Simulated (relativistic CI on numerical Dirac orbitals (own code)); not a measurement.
**Mt LIV: sensitivity of the levels to the model**

Base calculation: Dirac-Coulomb-Breit CI, KLI orbitals optimised for each configuration, model QED, unscaled Slater integrals.

CI space (outside the closed core [Ar] 3d10): 4s²4p⁶4d¹⁰4f¹⁰, 4s²4p⁶4d⁹4f¹¹, 4s²4p⁶4d⁸4f¹², 4s²4p⁶4d¹⁰4f⁹5s, 4s²4p⁵4d¹⁰4f¹¹, 4s²4p⁶4d¹⁰4f⁸5s², 4s²4p⁶4d¹⁰4f⁹5p, 4s²4p⁶4d¹⁰4f⁸5s5p, 4s²4p⁶4d⁹4f¹⁰5s, 4s²4p⁴4d¹⁰4f¹², 4s4p⁶4d¹⁰4f¹¹, 4s²4p⁵4d⁹4f¹², 4p⁶4d¹⁰4f¹², 4s4p⁶4d⁹4f¹², 4p⁶4d¹⁰4f¹¹5s, 4p⁶4d¹⁰4f¹¹5p, 4p⁶4d¹⁰4f¹⁰5s². Levels of other configurations are missing.

Variants: (1) P86 correlation estimate; (2) Breit term removed; (3) non-relativistic limit. Shifts of the energy above 4s²4p⁶4d¹⁰4f¹⁰ ⁵I8, in cm⁻¹, for the lowest level and the first level of each name with at least 55 % of one term (blank where a level changes its place among those of its configuration and J or its character, or is not in the variant):

```json
{"Level": "4s²4p⁶4d¹⁰4f¹⁰ ⁵I8", "Base": "0", "Δ(1)": "0", "Δ(2)": "0", "Δ(3)": "0"}
{"Level": "4s²4p⁶4d¹⁰4f¹⁰ ⁵I7", "Base": "257722", "Δ(1)": "0", "Δ(2)": "+5061", "Δ(3)": "-257722"}
{"Level": "4s²4p⁶4d¹⁰4f¹⁰ ³L9", "Base": "332905", "Δ(1)": "0", "Δ(2)": "+12028", "Δ(3)": "-225821"}
{"Level": "4s²4p⁶4d¹⁰4f¹⁰ ³M10", "Base": "364917", "Δ(1)": "-1", "Δ(2)": "+15646", "Δ(3)": "-236271"}
{"Level": "4s²4p⁶4d¹⁰4f¹⁰ ⁵I6", "Base": "541831", "Δ(1)": "0", "Δ(2)": "", "Δ(3)": ""}
{"Level": "4s²4p⁶4d¹⁰4f¹⁰ ⁵F2", "Base": "595800", "Δ(1)": "+1", "Δ(2)": "+4996", "Δ(3)": ""}
{"Level": "4s²4p⁶4d¹⁰4f¹⁰ ³M9", "Base": "620628", "Δ(1)": "-1", "Δ(2)": "+20337", "Δ(3)": "-491982"}
```

At this charge energies of transitions that change n are usually good to better than 1 %, and those within a shell (Δn = 0) to a few per cent.

Ionisation energy from the two ground configurations alone: base 3089.98 eV; P86 correlation estimate 3092.38 eV.

LS names give the leading component of a level, which can be under half, so a name can repeat, a term be missing and a line seem to break the LS rules.

Run times: 4 timed runs behind this took 15 to 18 s of wall time each, on one thread (processor not recorded).
